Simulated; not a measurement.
The same path of CH5BO + FH (10 atoms, charge 0, multiplicity 1) was run twice with different band settings. Lost on the way: F9–H10. Made: B1–F9, O2–H10.

Method: RKS PBE/def2-SVP.

Relaxed end points:

```xyz
10
Properties=species:S:1:pos:R:3
B -0.069 -0.494 -0.017
O -0.465 0.203 1.107
H -1.250 -0.168 1.549
C 1.180 0.014 -0.803
H 1.951 -0.786 -0.853
H 0.907 0.223 -1.861
H 1.617 0.924 -0.346
H -0.725 -1.477 -0.330
F 1.086 2.297 1.537
H 0.457 1.586 1.504
```

```xyz
10
Properties=species:S:1:pos:R:3
B -0.040 0.410 -0.111
O 0.173 -0.012 1.654
H -0.702 -0.379 1.891
C 1.351 0.046 -0.779
H 1.606 -1.028 -0.676
H 1.301 0.261 -1.869
H 2.192 0.645 -0.370
H -1.038 -0.281 -0.335
F -0.320 1.763 0.057
H 0.167 0.897 2.025
```

Common settings: movable images 7; climbing image yes; spring 5.0 eV/Å²; optimiser quadratic models (default); start path through a guess of the saddle point; iteration limit 60; end points relaxed.

| run | force threshold |
| --- | --- |
| 1 | 0.05 eV/Å |
| 2 | 0.5 eV/Å |

**Question.** What does each run give, and how far can it be trusted?

**Answer.** Run 1: converged after 16 iterations, highest image 0.442 eV above the first end. A vibrational analysis at the climbing image gives one clearly imaginary mode, 648i cm⁻¹: a first-order saddle point.
Run 2: converged after 10 iterations, highest image 0.455 eV above the first end. The threshold of 0.5 eV/Å is loose, so the images may lie well off the minimum-energy path. The order of the stationary point at the top wasn't checked.
The orbitals stay closed-shell, which can raise the energy where a bond breaks towards radicals; this wasn't checked here.

Wall-clock times: PBE/def2-SVP relaxation (2 runs, 10 atoms), 14 to 37 s each; PBE/def2-SVP vibrational analysis, 51 s; PBE/def2-SVP path search (2 runs, 10 atoms), 99 s to 2.6 min each. They ran on 2 threads of Intel Xeon Platinum 8259CL (Skylake/Cascade Lake). Launch command: `dft run input.yaml --threads 2 --pin off --max-ram 3072MiB --backend cpu --events-out ev --progress --plain --runs-dir out`. Each time covers all that its run computed. The hosts were shared, so the times are rough. The program was a development build.
